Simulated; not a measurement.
`[CH3][Zr]([NH2])([OH])[OH]` + dimethylamine → `C[N](C)[Zr]([CH3])([OH])[OH]` + NH₃  (ligand exchange at a Zr–N bond)

Gas-phase electronic energies from the program, PBE0-D4/def2-TZVP geometries. CCSD(T)/CBS is the MP2 limit (def2-TZVPP, def2-QZVPP) plus CCSD(T) − MP2 in def2-TZVPP, frozen cores. This one scheme is used for every species. Functionals use def2-TZVPP. def2 core potentials past Kr. For Zr outer-core shells are correlated without core-valence functions, which leaves a few kJ/mol of doubt a bond. Each species was taken in one conformer, which may not be the lowest.

`[CH3][Zr]([NH2])([OH])[OH]`:

Z-matrix (Å, degrees):
```
C
Zr 1 2.240
H 1 1.096 2 111.4
H 1 1.096 2 111.5 3 120.2
H 1 1.097 2 111.0 3 -119.9
N 2 2.037 1 105.6 3 -59.9
O 2 1.927 1 105.2 3 56.3
O 2 1.926 1 105.1 3 -176.1
H 6 1.011 2 125.7 1 92.2
H 6 1.011 2 125.7 1 -91.8
H 7 0.952 2 165.6 1 113.1
H 8 0.952 2 165.9 1 -112.8
```

`CNC`:

Cartesian coordinates in Å:
```
C -0.842 0.863 0.088
N -0.139 -0.272 0.641
C 0.764 -0.886 -0.304
H -1.466 1.325 0.855
H -1.503 0.525 -0.716
H -0.180 1.638 -0.335
H 0.370 0.011 1.468
H 0.189 -1.318 -1.129
H 1.311 -1.699 0.177
H 1.496 -0.187 -0.744
```

`C[N](C)[Zr]([CH3])([OH])[OH]`:

```xyz
18

C    -1.933    0.547   -0.683
N    -0.499    0.634   -0.565
C     0.000    1.962   -0.827
Zr    0.683   -0.938   -0.070
C     0.760   -0.843    2.169
O    -0.224   -2.594   -0.487
O     2.492   -0.608   -0.668
H    -2.438    1.209    0.036
H    -2.279   -0.473   -0.495
H    -2.275    0.834   -1.689
H     1.090    1.992   -0.746
H    -0.409    2.694   -0.115
H    -0.268    2.303   -1.838
H    -0.241   -0.932    2.607
H     1.187    0.106    2.513
H     1.375   -1.651    2.584
H    -0.399   -3.496   -0.737
H     3.378   -0.745   -0.989
```

NH₃:

Z-matrix (Å, degrees):
```
N
H 1 1.013
H 1 1.013 2 107.1
H 1 1.013 2 107.1 3 -114.5
```

Q: Is it downhill or uphill in electronic energy at CCSD(T)/CBS, and by how much? (Best estimate.)

A: the program gave: Downhill: ΔE = -9.6 kJ/mol.

Q: What do these levels give: PBE-D4, BLYP-D4, B97M-V, PBE0, HF/def2-TZVPP, MP2/def2-TZVPP? (An estimate is asked.)

A: the program gave: PBE-D4 -10.2, BLYP-D4 -10.9, B97M-V -7.5, PBE0 -0.9, HF/def2-TZVPP 12.9, MP2/def2-TZVPP -16.6 kJ/mol.

Largest T1 diagnostic among the species: 0.016.

The D4 term adds −10.4 kJ/mol with B3LYP and −6.3 kJ/mol with PBE0; it sums over pairs of atoms, weighted by their polarisabilities, and B3LYP, whose exchange is more repulsive, gets the larger term. From BLYP to BHLYP (50 % exact exchange), in def2-TZVPP and without D4, ΔE moves by +3.7 kJ/mol.

B3LYP here is the variant with VWN-RPA as its local correlation; programs differ in this.

Wall-clock times of runs on species here (4 to 18 atoms): BLYP-D4/def2-TZVPP single point (4 runs), 0.46 to 13 s each on 2 threads, plus one NVIDIA H100 GPU for 2 of the runs; B97M-V/def2-TZVPP single point (4 runs), 1.2 to 17 s each on 2 threads, plus one NVIDIA H100 GPU for 2 of the runs; MP2/def2-QZVPP single point (3 runs), 5.5 to 18 s each on 2 threads, plus one NVIDIA H100 GPU for 2 of the runs; PBE0-D4/def2-TZVP vibrational analysis (3 runs), 7.5 to 92 s each on 2 threads, plus one NVIDIA H100 GPU for one of the runs. The processor was AMD EPYC 7R13 (where recorded). Some hosts and some GPUs were shared with other jobs. The program was a development build.
